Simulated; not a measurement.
`[BH2][Al]1[NH]C[N]1C` at its PBE0-D4/def2-TZVP geometry, where that method's forces vanish. Charge 0, multiplicity 1.

```
atom    x (Å)    y (Å)    z (Å)
  B1  -2.7631   1.1141   0.9342
 Al2  -1.0507   0.4378  -0.1144
  N3  -0.4096   0.2238  -1.7610
  C4   0.8357  -0.3086  -1.2220
  N5   0.5683  -0.2419   0.2075
  C6   1.5729  -0.6838   1.1147
  H7  -2.8196   1.0993   2.1307
  H8  -3.7343   1.5349   0.3737
  H9  -0.5118   0.2930  -2.7543
 H10   1.7148   0.3009  -1.4971
 H11   1.0332  -1.3453  -1.5479
 H12   1.2255  -0.5705   2.1439
 H13   2.5071  -0.1097   1.0200
 H14   1.8315  -1.7441   0.9720
```

(1) For each bond, give half the difference of the two atoms' forces along it (eV/Å; positive pushes the atoms apart) under PBE-D4, r2SCAN-D4, B3LYP-D4, ωB97M-V in def2-TZVPP. (Estimate.)

## Answers

(1) Computed: 
```
  bond  length (Å)  PBE-D4  r2SCAN-D4  B3LYP-D4  ωB97M-V
B1–Al2       2.119   -0.55      -0.19     -0.08     0.05
 B1–H8       1.198    0.12       0.00     -0.09    -0.13
Al2–N3       1.780    0.41       0.18      0.15     0.02
Al2–N5       1.785    0.49       0.15      0.05    -0.16
 N3–C4       1.458    0.03       0.14      0.26     0.35
 N3–H9       1.001    0.09      -0.08     -0.11    -0.09
 C4–N5       1.456    0.08       0.14      0.19     0.22
C4–H10       1.104    0.12      -0.04     -0.15    -0.21
C4–H11       1.104    0.12      -0.04     -0.15    -0.21
 N5–C6       1.424   -0.10       0.07      0.15     0.29
C6–H12       1.092    0.07      -0.05     -0.09    -0.09
C6–H13       1.101    0.10      -0.04     -0.06    -0.12
C6–H14       1.101    0.10      -0.04     -0.06    -0.12
```

B3LYP here is the variant with VWN-RPA as its local correlation; programs differ in this.

Wall-clock times of runs on this molecule (14 atoms): PBE-D4/def2-TZVPP single point, 4.1 s; PBE0-D4/def2-TZVPP single point, 4.1 s; B3LYP-D4/def2-TZVPP single point, 7 s; B97M-V/def2-TZVPP single point, 13 s; PBE0-D4/def2-TZVP relaxation, 77 s; PBE0-D4/def2-TZVP vibrational analysis, 3.9 min. They ran on 4 threads of Arm Neoverse V2. The hosts were shared with other jobs. The program was a development build.
